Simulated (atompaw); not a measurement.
## PBE PAW (atompaw) dataset for zirconium (Zr), scalar-relativistic all-electron reference.

| Item | Value |
| --- | --- |
| Element | Zr |
| Generator | atompaw 4.2.0.5 |
| Type | PAW |
| Functional | PBE |
| Relativity | scalar-relativistic |
| Frozen core | [Ar] 3d10 |
| Valence charge | 12 |
| Reference configuration | 4s2 4p6 4d2.5 5s1.5 5p0 |
| Partial waves | 4s (bound): rc 1.90 bohr; 5s (bound): rc 1.80 bohr; 4p (bound): rc 1.65 bohr; 5p (bound, empty): rc 2.80 bohr; 4d (bound): rc 2.60 bohr; 4d channel at 3.75 Ry: rc 2.80 bohr |
| Local potential | troulliermartins scheme with l = 3 at 0 Ry, radius 2.00 bohr |
| Core correction | smooth core density matched at 2.20 bohr |
| Augmentation charge | besselshape compensation charge, radius 2.35 bohr; PAW radius 2.80 bohr; waves and projectors: custom rrkj gramschmidtortho |

(1) Is a potential produced?

Answers

(1) No. atompaw 4.2.0.5 stopped with "atompaw: The overlap operator has at least one negative eigenvalue!": the overlap operator built from these waves and projectors is not positive definite.

The atompaw run behind this lasted 7 s of wall time on one thread (processor not recorded).
